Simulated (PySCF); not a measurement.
**Removal energies of Bh⁷¹⁺ from EOM-IP-GCCSD**

Reference: closed-shell Bh⁷¹⁺, [Kr]; one electron is removed. Calculated with PySCF 2.14, two-component X2C-1e with screened spin-orbit coupling, an uncontracted even-tempered set (17 s from 6.4 bohr⁻², ratio 2.6; 16 p from 8.3 bohr⁻², ratio 2.6; 11 d from 8.3 bohr⁻², ratio 2.6; 5 f from 8.5 bohr⁻², ratio 2.8); frozen [Ar] 3d10; the 110 highest virtual spinors dropped; of the others 74 kept and the rest restored at second order. No Breit or QED terms. Binding energies in eV.

```csv
level,Koopmans,second order,EOM-CCSD
4p1/2,6266.3,6265.5,6265.2
4p3/2,5550.4,5551.8,5551.9
```

For comparison, the ionisation energy of Bh⁷¹⁺ is 5550 ± 60 eV (theoretical estimate listed by NIST; NIST Atomic Spectra Database, ionization energies).

Time and hardware: the PySCF run behind this took 2.2 s of wall time on one thread of Arm Neoverse V2. The host was shared with other jobs. Work shared with other runs, such as the integrals, isn't counted.
